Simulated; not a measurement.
`[CH3][SnH2][NH][SiH3]`. Total charge 0; spin multiplicity 1. Correlated methods include outer-core shells of Sn, which these sets cover unevenly. Sn: def2 effective core potential.

| atom | x (Å) | y (Å) | z (Å) |
| --- | --- | --- | --- |
| C1 | 1.2049 | 0.1126 | -1.7546 |
| Sn2 | -0.6548 | 0.7680 | -0.9441 |
| N3 | -0.5488 | 0.5519 | 1.0738 |
| Si4 | -0.2877 | -0.9071 | 1.9267 |
| H5 | 2.0119 | 0.7314 | -1.3627 |
| H6 | 1.3781 | -0.9243 | -1.4658 |
| H7 | 1.1940 | 0.1810 | -2.8428 |
| H8 | -0.9475 | 2.4341 | -1.1933 |
| H9 | -1.9559 | -0.1755 | -1.5369 |
| H10 | -0.8069 | 1.3732 | 1.5996 |
| H11 | 0.0521 | -1.9394 | 0.9070 |
| H12 | 0.8372 | -0.8186 | 2.9022 |
| H13 | -1.4767 | -1.3871 | 2.6908 |

(1) Give the diagnostics of a CCSD(T)/def2-TZVPP run (frozen core). (Best estimate.)

## Answers

(1) The program gave: T1 = 0.0117, largest single amplitude 0.016, largest double 0.023, (T) share of the correlation energy 3.3 %, 9 CCSD cycles. The RHF solution is stable towards an unrestricted one. T1 lies under the customary mark of 0.02 for closed shells.
